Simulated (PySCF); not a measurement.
Choosing a molecule for a target property.

Each SMILES stands for a single optimised conformer of the isolated species, non-relativistic unless stated. Electronic properties by PySCF.

Dipoles, sizes and rotational constants follow the conformer. The torsions of the flexible species, by atom-mapped SMILES:
- `[CH3:1][Ga@@H-:2]([NH3+:3])[c:4]1[cH:5][cH:6][cH:7][cH:8][cH:9]1`: C1–Ga2–C4–C5 -11°
- `[F:1][GeH2:2][S:3][SiH3:4]`: F1–Ge2–S3–Si4 46°
- `[CH3:1][CH2:2][c:3]1[cH:4][cH:5][n+:6]([GaH3-:7])[cH:8][cH:9]1`: C1–C2–C3–C4 88°
- `[CH3:1][C:2]([CH3:3])([CH3:4])[C:5]1=[CH:6][O:7][AlH2-:8][O+:9]=[CH:10]1`: C1–C2–C5–C6 121°

The conformers of `CC#C[C@H]1CC[N]([GaH2])C1` aren't listed.

(1) Wanted: HOMO–LUMO gap between 7.8 eV and 8.1 eV (CAM-B3LYP/def2-SVPD) and dipole moment above 3 D (CAM-B3LYP/def2-SVPD), at PBE0-D3(BJ)/def2-SVP geometries. Which candidate meets both?
A. `[F][GeH2][S][SiH3]`
B. `CCC1=CC=[N+]([GaH3-])C=C1`
C. `[CH3][Ga@@H-]([NH3+])[c]1ccccc1`
D. `c1ccc(C)c(C)[n+]1[GaH3-]`
E. `CC(C)(C)C1=C[O][AlH2-][O+]=C1`

(2) Wanted: static isotropic polarisability below 120 au (CAM-B3LYP/def2-SVPD) and vertical ionisation energy below 9.6 eV (ΔSCF CAM-B3LYP/def2-SVPD), at PBE0-D3(BJ)/def2-SVP geometries. Which candidate meets both?
A. `[CH3][Ga@@H-]([NH3+])[c]1ccccc1`
B. `[GaH3-][n+]1ccc(CC)cc1`
C. `CC#C[C@H]1CC[N]([GaH2])C1`
D. `[F][GeH2][S][SiH3]`

## Answers

(1) D. Computed values:
| species | HOMO–LUMO gap | dipole moment |
| --- | --- | --- |
| CC(C)(C)C1=C[O][AlH2-][O+]=C1 | 7.03 eV | 5.21 D |
| CCC1=CC=[N+]([GaH3-])C=C1 | 7.71 eV | 7.68 D |
| c1ccc(C)c(C)[n+]1[GaH3-] | 7.92 eV | 6.67 D |
| [CH3][Ga@@H-]([NH3+])[c]1ccccc1 | 8.36 eV | 4.56 D |
| [F][GeH2][S][SiH3] | 9.34 eV | 1.51 D |

(2) C. Computed values:
```csv
species,static isotropic polarisability,vertical ionisation energy
[F][GeH2][S][SiH3],78.6 au,9.81 eV
CC#C[C@H]1CC[N]([GaH2])C1,114.4 au,7.93 eV
[CH3][Ga@@H-]([NH3+])[c]1ccccc1,122.0 au,8.63 eV
[GaH3-][n+]1ccc(CC)cc1,123.8 au,9.31 eV
```

Timing: 6 timed runs behind this (TDDFT CAM-B3LYP/def2-SVPD; inputs of 9 to 23 atoms) took 94 s to 16 min of wall time each (median 7.5 min), on one thread of various Arm Neoverse and Intel Xeon processors. The hosts were shared with other jobs.
